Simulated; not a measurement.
Results of a calculation; reference values are marked as such.
Re VI, configuration [Xe] 4f14 5d1 6s1 (not the ground configuration). Code: a radial shooting solver on a logarithmic mesh with Libxc functionals. Model: non-relativistic Kohn-Sham, PBE, spin-polarised, spherical densities, point nucleus; open shells are filled with parallel spins first (spin-orbit coupling, left out, can overturn this in heavy ions); relativity is left out, which matters for an element this heavy.

Normalised radial functions P(r) = r R(r), r in bohr:

```
   r/bohr * 6s up (the largest magnitude, 0.795, reaches the edge; | marks zero)
 0.001886                             |*
 0.002952                             | *
 0.004583                             | *
 0.007117                             |  *
  0.01114                             |  *
   0.0173                             | *
  0.02707                             *
  0.04203                         *   |
  0.06526                         *   |
   0.1021                             |*
   0.1586                             |      *
   0.2463                             *
   0.3855                   *         |
   0.5985                             |   *
   0.9368                             |              *
    1.454                     *       |
    2.258  *                          |
    3.535                *            |
    5.489                            *|
```

6s up: eigenvalue -49.587 eV, 5 radial nodes at r = 0.0257, 0.0964, 0.242, 0.549, 1.30 bohr, <r> = 2.38 bohr, 90 % of the charge inside 3.34 bohr.

Time and hardware: the calculation behind this needed 0.17 s of wall time on one thread (processor not recorded).
